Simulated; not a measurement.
Values are calculated unless marked as measured or tabulated.
Species: Rh I. Configuration: [Kr] 4d8 5s1.

Code: a radial shooting solver on a logarithmic mesh with Libxc functionals. Model: Dirac Kohn-Sham, PBE, spin-unpolarised, spherical densities, point nucleus; open shells fill j = l - 1/2 first.

Energy parts (eV):
total: -130207.511
kinetic: 135749.433
electron-nucleus: -315235.332
Hartree: 53055.365
exchange-correlation: -3776.977

Orbitals (lengths in bohr, moments of r in powers of bohr; <r^-3> diverges for s and p1/2; r(90%) holds 90 % of the orbital's charge):
| orbital | occ. | eigenvalue (eV) | r(90%) | <r^-3> | small-component weight |
|---|---|---|---|---|---|
| 1s1/2 | 2 | -23026.29 | 0.0585 | - | 2.71e-02 |
| 2s1/2 | 2 | -3337.374 | 0.219 | - | 5.62e-03 |
| 2p1/2 | 2 | -3089.885 | 0.197 | - | 5.63e-03 |
| 2p3/2 | 4 | -2945.266 | 0.204 | 3021 | 5.42e-03 |
| 3s1/2 | 2 | -596.3479 | 0.576 | - | 1.55e-03 |
| 3p1/2 | 2 | -499.5006 | 0.578 | - | 1.50e-03 |
| 3p3/2 | 4 | -474.6218 | 0.593 | 527.7 | 1.44e-03 |
| 3d3/2 | 4 | -303.2139 | 0.585 | 79.62 | 1.33e-03 |
| 3d5/2 | 6 | -298.3077 | 0.590 | 75.34 | 1.31e-03 |
| 4s1/2 | 2 | -82.3956 | 1.43 | - | 3.77e-04 |
| 4p1/2 | 2 | -53.0253 | 1.57 | - | 3.23e-04 |
| 4p3/2 | 4 | -49.1309 | 1.62 | 82.55 | 3.08e-04 |
| 4d3/2 | 4 | -6.1459 | 2.59 | 6.571 | 1.65e-04 |
| 4d5/2 | 4 | -5.7549 | 2.64 | 6.107 | 1.60e-04 |
| 5s1/2 | 1 | -4.2945 | 5.06 | - | 3.37e-05 |

The highest occupied level is 5s1/2 at -4.295 eV. The density falls to 0.001 e/bohr^3 at r = 4.41 bohr.

Run time: the run behind this took 0.19 s (wall time) on one thread (processor not recorded).
